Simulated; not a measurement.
Born–Oppenheimer molecular dynamics of BH3O2SSi (8 atoms, charge 0, multiplicity 1). It starts from a relaxed structure.

All numbers below come from RKS PBE-D4/STO-3G.

| Item | Value |
| --- | --- |
| ensemble | NVT, Langevin thermostat |
| time step | 0.5 fs |
| steps asked | 600 |
| set temperature | 700 K |
| friction | 0.02 /fs |
| seed | 540831 |

First frame:

```xyz
8
Properties=species:S:1:pos:R:3
S -0.756 2.228 0.989
B -0.243 0.626 0.392
O 0.236 0.324 -0.927
Si 0.375 -1.330 -0.309
O -0.245 -0.579 1.168
H -0.502 2.848 -0.206
H 1.736 -1.860 -0.226
H -0.508 -2.314 -0.936
```

Question: What does the run give?

Answer: The run went to its last step.

| Quantity | Value |
| --- | --- |
| steps done | 600 |
| time covered | 300 fs |
| mean temperature over the second half | 590 K |
| spread of the potential energy over the second half | 17.3 meV per atom |
| mean potential energy of the second half above the start | 58.2 meV per atom |

The mean temperature of the second half is 16 % below the set value. A run of 0.3 ps of so small a system gives no equilibrium averages. Limits of this set-up: minimal basis.

Question: What happens to the structure?

Answer: The same pairs are bonded in the first frame and the last. Pairs count as bonded within 1.25 times the sum of covalent radii (0.12 Å more for H–H). The details hang on the random start.

Question: How do temperature and energy run in time?

Answer: 
```csv
time (fs),T (K),potential energy less start (eV)
0,612,0.000
15,404,0.407
30,526,0.313
45,369,0.341
60,407,0.567
75,976,0.366
90,507,0.698
105,822,0.602
120,612,0.411
135,965,0.460
150,558,0.589
165,640,0.541
180,825,0.343
195,841,0.555
210,655,0.413
225,610,0.490
240,487,0.483
255,656,0.268
270,436,0.535
285,469,0.247
300,424,0.402
```

Run time: 4.7 min on 1 thread of AMD EPYC 9R45 96-Core Processor (Zen 5), on a shared host, peak memory 0.093 GiB.
